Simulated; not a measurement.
Values are calculated unless marked as measured or tabulated.
Dispersion coefficients C6 (hartree bohr^6) between ground-configuration atoms and ions, from the Casimir-Polder integral (3/pi) of alpha_A(iw) alpha_B(iw). Level of theory: scalar-relativistic Kohn-Sham, LDA (Slater exchange, Perdew-Wang correlation), spin-polarised, spherical densities, finite nucleus; open shells are filled with parallel spins first (spin-orbit coupling, left out, can overturn this in heavy ions); Fermi nuclear charge, rms radius of each element as measured or else 0.836 A^(1/3) + 0.57 fm (a radial shooting solver on a logarithmic mesh with Libxc functionals). Response by self-consistent Sternheimer equations with the Hartree and adiabatic LDA kernel, the relativistic mass of each level held fixed and spin-orbit coupling left out. For heavy and open-shell atoms this level of theory can miss by tens of per cent.

\begin{tabular}{lrrrrrrr}
C6 & Xe & Lu3+ & Hs+ & Ge3+ & In+ & N & Nd \\ \hline
Xe & 306.5 &  &  &  &  &  &  \\
Lu3+ & 72.97 & 22.21 &  &  &  &  &  \\
Hs+ & 302.9 & 74.52 & 300.7 &  &  &  &  \\
Ge3+ & 63.91 & 16.35 & 63.81 & 13.65 &  &  &  \\
In+ & 217.4 & 51.62 & 215.2 & 45.47 & 155.4 &  &  \\
N & 92.48 & 22.54 & 91.59 & 19.36 & 65.40 & 28.01 &  \\
Nd & 807.9 & 156.5 & 789.5 & 163.0 & 600.5 & 236.8 & 3125 \\
\end{tabular}

Static polarisabilities (bohr^3): Xe ([Xe]) 28.73, Lu3+ ([Xe] 4f14) 4.515, Hs+ ([Rn] 5f14 6d5 7s2) 27.98, Ge3+ ([Ar] 3d10 4s1) 5.645, In+ ([Kr] 4d10 5s2) 22.77, N ([He] 2s2 2p3) 8.191, Nd ([Xe] 4f4 6s2) 188.8. The combination rule 2 Ca Cb / ((alpha_b/alpha_a) Ca + (alpha_a/alpha_b) Cb) gives 583.3 for Nd-In+, against 600.5 from the integral.

Timing: 7 timed runs behind this took 0.46 to 7.8 s of wall time each (median 2.7 s), on one thread (processor not recorded).
